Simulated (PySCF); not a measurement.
Basis and Hamiltonian dependence of the excitation energy of Po²⁺

Po²⁺ [Xe] 4f14 5d10 6s2 6p2 (3P) → Po²⁺ [Xe] 4f14 5d10 6s1 6p2 7s1 (5P). All values are computed (PySCF 2.14, energy differences of UHF-based or UKS calculations, no spin-orbit coupling). Values in eV.

```csv
basis,Hamiltonian,functions,UHF,MP2 (valence),CCSD(T) (valence)
aug-cc-pwCVDZ-PP with ECP60MDF,ECP,48,20.926,21.509,n/a
aug-cc-pVTZ-DK3,spin-free X2C,84,20.893,21.536,21.676
aug-cc-pVQZ-PP with ECP60MDF,ECP,92,20.867,21.603,21.724
aug-cc-pwCVTZ-PP with ECP60MDF,ECP,96,20.870,21.588,21.717
```

Question: Estimate the row for aug-cc-pVTZ-PP with one added diffuse shell each of d, f type with ECP60MDF (ECP, 67 functions).

Answer: From the rows with the same Hamiltonian and similar size; the calculation gives UHF 20.88; MP2 (valence) 21.52; CCSD(T) (valence) 21.66 (eV).

Frozen in the all-electron rows: valence: [Xe] 4f14 5d10; with a core potential, the same shells as far as they lie outside it.

Spin-orbit coupling is strong in these open shells (close to jj coupling), so the scalar numbers refer to model states.
